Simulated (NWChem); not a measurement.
|  | SMILES | formula | geometry optimised at |
|---|---|---|---|
| A | [F][Sn]([F])([F])[Cl] | SnClF3 | PBE0/def2-SVP |
| B | O[Si](O)(I)O | SiH3O3I | PBE0/def2-SVP |
| C | [F][SnH]([F])[F] | SnHF3 | PBE0/def2-SVP |
| D | O[SiH](O)O | SiH4O3 | PBE0/def2-SVP |

Problem. Rank by static isotropic polarisability, lowest first, as NWChem gives it at B3LYP/def2-SVPD; def2 core potentials past Kr. Flexible species stand in one conformer each, which need not be the lowest.

Solution. C (35.7 bohr³), D (38.2 bohr³), A (48.9 bohr³), B (72.2 bohr³)
